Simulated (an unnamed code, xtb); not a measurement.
**Relative energy of two isomers of CH3BF2Se**

Structure a is `FB(F)C[SeH]`, a singlet and structure b is `C[Se]B(F)F`, a singlet. Both are isolated molecules in the gas phase, relaxed with PBE0-D4/def2-SVP; the shapes shown needn't be the lowest conformers.

a (Å):

```xyz
8

C    -0.4302    0.6663    0.3171
B    -1.0730    0.2297   -1.0416
F    -2.2877    0.6103   -1.3869
F    -0.4296   -0.5421   -1.8961
Se   -0.9107   -0.6740    1.6770
H     0.6644    0.7035    0.2349
H    -0.8237    1.6411    0.6354
H    -0.2026    0.0082    2.7711
```

b (Å):

```xyz
8

C    -0.9130   -0.1315    0.9060
B     1.1070    0.1470   -1.1939
F     1.6658    0.2635   -2.3832
F     1.8950    0.1344   -0.1332
Se   -0.8121    0.0008   -1.0386
H    -1.9764   -0.2234    1.1594
H    -0.5006    0.7715    1.3714
H    -0.3734   -1.0194    1.2562
```

Question: Which of the two would you expect PBE0-D4/def2-SVP electronic energies to favour?

Answer: Structure b; the calculation gives E(b) − E(a) = −12.9 kcal/mol.

The same difference at several levels:

```json
{"level": "GFN2-xTB", "geometry": "GFN2-xTB", "E(b) − E(a) (kcal/mol)": "−16.4", "departure from the last row (kcal/mol)": "−3.5", "job, with rough time for the two": "optimisation"}
{"level": "HF/STO-3G", "geometry": "GFN2-xTB", "E(b) − E(a) (kcal/mol)": "−19.2", "departure from the last row (kcal/mol)": "−6.3", "job, with rough time for the two": "single point, 0.36 s"}
{"level": "r2SCAN-D4/def2-SVP", "geometry": "GFN2-xTB", "E(b) − E(a) (kcal/mol)": "−13.3", "departure from the last row (kcal/mol)": "−0.4", "job, with rough time for the two": "single point, 3.4 s"}
{"level": "PBE0-D4/def2-SVP", "geometry": "PBE0-D4/def2-SVP", "E(b) − E(a) (kcal/mol)": "−12.9", "departure from the last row (kcal/mol)": "", "job, with rough time for the two": "optimisation, 91 s"}
```

As drawn, b has 1 B–Se, 1 C–H in place of 1 C–B, 1 Se–H.

None of the levels shown reverses the order. The largest departure from PBE0-D4/def2-SVP is that of HF/STO-3G, 6.3 kcal/mol. No coupled-cluster energies are at hand for both structures. No reliable frequencies are at hand for a, so it isn't confirmed as a minimum.

Run with the unnamed code, xtb 6.7.1; the last row on 2 threads of Arm Neoverse V2 on a shared host.
